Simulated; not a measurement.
Several starts with the same atoms were relaxed. Ge2H10Si2, drawn as [GeH3][SiH2][SiH2][GeH3]. Multiplicity 1 throughout.

Atoms are numbered as in this geometry, which each start damages in one way:

```xyz
14

Ge     1.9352    -0.8853     0.8545
Si     1.1238     1.0964    -0.0178
Si    -0.6859     0.6609    -1.2481
Ge    -2.2563    -0.4034     0.0738
H      3.2056    -0.5988     1.6949
H      0.8492    -1.5291     1.7536
H      2.2825    -1.8505    -0.3073
H      2.1527     1.7240    -0.8598
H      0.7602     2.0020     1.0818
H     -0.3151    -0.2158    -2.3686
H     -1.2450     1.9189    -1.7645
H     -2.6168     0.5091     1.2737
H     -3.5274    -0.6928    -0.7644
H     -1.6626    -1.7356     0.5983
```
Charge 0, spin multiplicity 1.

The numbers are results of B3LYP (VWN5)/def2-TZVP, restricted, not measurements.

```tsv
	start	first stationary point	final structure	point group	ΔE (kcal/mol)
A	all coordinates scaled by 0.85	minimum	same bonds	C2	3.8
B	all coordinates scaled by 1.40	minimum	same bonds	C2	3.8
C	positions of Si3 and Ge4 exchanged	minimum	[SiH3][GeH2][SiH2][GeH3]	C1	0.1
D	H7 moved onto Ge4	minimum	[SiH3][SiH2][GeH2][GeH3]	C1	0.0
E	all coordinates scaled by 1.20	minimum	same bonds	C2	3.8
F	bond Ge1-H5 stretched by 0.5 A	minimum	same bonds	C2	3.8
G	every atom displaced at random, sigma 0.10 A	minimum	same bonds	C2	3.8
```

ΔE is the electronic energy of the final structure above the lowest one found. Bonds are judged by distance (1.2 times the sum of covalent radii, 1.32 for bridging hydrogen, 1.5 where pieces are held stiffly; atoms across a flat four-ring of two O, N, S or halogen bridges, and doubly bridged s-block atoms, are not joined). An optimiser finds the nearest stationary point, so a lower structure may exist.
